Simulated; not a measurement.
Reactions of CH5ClSeSi, SMILES `C[Se][SiH2]Cl`.

Program: an electronic-structure code. Geometries: PBE0-D4/def2-TZVP. ΔE: electronic, gas phase. CBS: MP2 limit from def2 TZ/QZ plus the TZ coupled-cluster correction, frozen cores. This one scheme is used for every species, atoms too. Functionals use def2-TZVPP. No spin–orbit coupling; open shells (•) take unrestricted orbitals. Spin–orbit coupling would lower the free atoms: a little for C, Cl, Si; clearly for Se. For Ga, Se outer-core shells are correlated without core-valence functions, so the limit isn't a true one: a few kJ/mol of doubt a bond, and 10 to 20 or more in all where bonds break to atoms. Scalar relativity is left out up to krypton. One conformer a species, not always the lowest.

| reaction | B2PLYP (kJ/mol) | PBE0-D4 (kJ/mol) | r2SCAN-D4 (kJ/mol) | CCSD(T)/CBS(def2) (kJ/mol) |
| --- | --- | --- | --- | --- |
| `C[Se][SiH2]Cl` + `[BH2][AlH2]` → `C[Se][BH][AlH2]` + `[SiH3]Cl` | -50 | -49 | -52 | -48 |
| `C[Se][SiH2]Cl` + H₂ → `Cl[SiH2][SeH]` + CH₄ | -71 | -67 | -66 | -65 |
| `C[Se][SiH2]Cl` + `[CH3][GaH2]` → `[CH3][GaH][Se]C` + `[SiH3]Cl` | -54 | -48 | -50 | -53 |
| `C[Se][SiH2]Cl` + `[OH][AlH2]` → `C[Se][AlH][OH]` + `[SiH3]Cl` | -54 | -50 | -53 | -52 |
| `C[Se][SiH2]Cl` + `FCS` → `FCS[SiH2]Cl` + `C[SeH]` | 8 | 8 | 7 | 10 |
| `C[Se][SiH2]Cl` → C• + Cl• + 5 H• + Se• + Si• | 2876 | 2920 | 2934 | 2935 |
| `C[Se][SiH2]Cl` + `OC1=NC1` → `COC1=NC1` + `Cl[SiH2][SeH]` | 38 | 43 | 39 | 41 |
| `C[Se][SiH2]Cl` → Cl• + `C[Se][SiH2]`• | 444 | 451 | 449 | 466 |
| `C[Se][SiH2]Cl` + `CO[SiH2]S` → `CO[SiH2]S[SiH2]Cl` + `C[SeH]` | -1 | -5 | -5 | -3 |
| `C[Se][SiH2]Cl` + `O[SiH2]O` → `O[SiH2]O[SiH2]Cl` + `C[SeH]` | -58 | -44 | -51 | -52 |

Largest T1 diagnostic: 0.014, for `C[Se][SiH2]`•.

Wall times of runs on species here (2 to 13 atoms): PBE0-D4/def2-TZVPP single point (21 runs), 0.05 to 5.5 s each on 2 to 4 threads, plus one NVIDIA H100 GPU for one of the runs; PBE0-D4/def2-TZVP vibrational analysis (17 runs), 0.15 s to 3.6 min each on 2 to 4 threads, plus one NVIDIA H100 GPU for one of the runs. They ran on various AMD EPYC, Arm Neoverse and Intel Xeon processors (where recorded). Some hosts and some GPUs were shared with other jobs. The program was a development build.
